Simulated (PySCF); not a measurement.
Lowest triplet excitation (TDA) (eV) of eight silicon and germanium compounds: TDA-PBE beside TDA-CAM-B3LYP, computed with PySCF for isolated molecules in the bases named; differences from unrounded values. The eight are the first of their class met in an unordered collection, after screening for sound electronic states; none was chosen by its value. Each molecule has one DFT geometry for both levels.

```
molecule                                                                                                                     basis  TDA-CAM-B3LYP
-----------------------------------------------------------------------------------------------------------------------  ---------  -------------
Ge(OMe)(SiH3) (CH6GeOSi), SMILES C[O][Ge][SiH3] (connectivity only; charge and spin as stated), neutral, multiplicity 1  def2-SVPD           1.58
C₂H₈OSi₃, SMILES O[Si@H]1C=C[Si@@H]1[SiH3]                                                                               def2-SVPD           4.10
CH5ClFNSi, SMILES F[Si@@H](CN)Cl                                                                                         def2-SVPD           5.63
C2H12OSi3, SMILES CO[Si@H](C[SiH3])[SiH3]                                                                                def2-SVPD           6.12
CH₇OPSi, SMILES [SiH2](P)OC                                                                                              def2-SVPD           5.57
C2H6N2OSi, SMILES CN[SiH2]N=C=O                                                                                          def2-SVPD           5.97
C3H7ClOSi, SMILES C(C[SiH2]Cl)C=O                                                                                        def2-SVPD           3.94
ethenyl(silyloxy)silane (C2H8OSi2), SMILES C=C[SiH2]O[SiH3]                                                              def2-SVPD           4.22
```

**Question.** Estimate the TDA-PBE values and say how TDA-PBE differs from TDA-CAM-B3LYP over the set. (The exact figures need the calculation; the answer reports its results.)

**Answer.** 
```
molecule                                                                                                                 TDA-PBE  difference
-----------------------------------------------------------------------------------------------------------------------  -------  ----------
Ge(OMe)(SiH3) (CH6GeOSi), SMILES C[O][Ge][SiH3] (connectivity only; charge and spin as stated), neutral, multiplicity 1     1.63        0.05
C₂H₈OSi₃, SMILES O[Si@H]1C=C[Si@@H]1[SiH3]                                                                                  3.92       -0.18
CH5ClFNSi, SMILES F[Si@@H](CN)Cl                                                                                            4.79       -0.84
C2H12OSi3, SMILES CO[Si@H](C[SiH3])[SiH3]                                                                                   5.46       -0.65
CH₇OPSi, SMILES [SiH2](P)OC                                                                                                 5.14       -0.44
C2H6N2OSi, SMILES CN[SiH2]N=C=O                                                                                             5.07       -0.90
C3H7ClOSi, SMILES C(C[SiH2]Cl)C=O                                                                                           3.73       -0.22
ethenyl(silyloxy)silane (C2H8OSi2), SMILES C=C[SiH2]O[SiH3]                                                                 4.33        0.11
```
TDA-PBE lies below TDA-CAM-B3LYP in 6 and above it in 2 of the eight; the mean signed difference is -0.38 and the largest -0.90 eV.
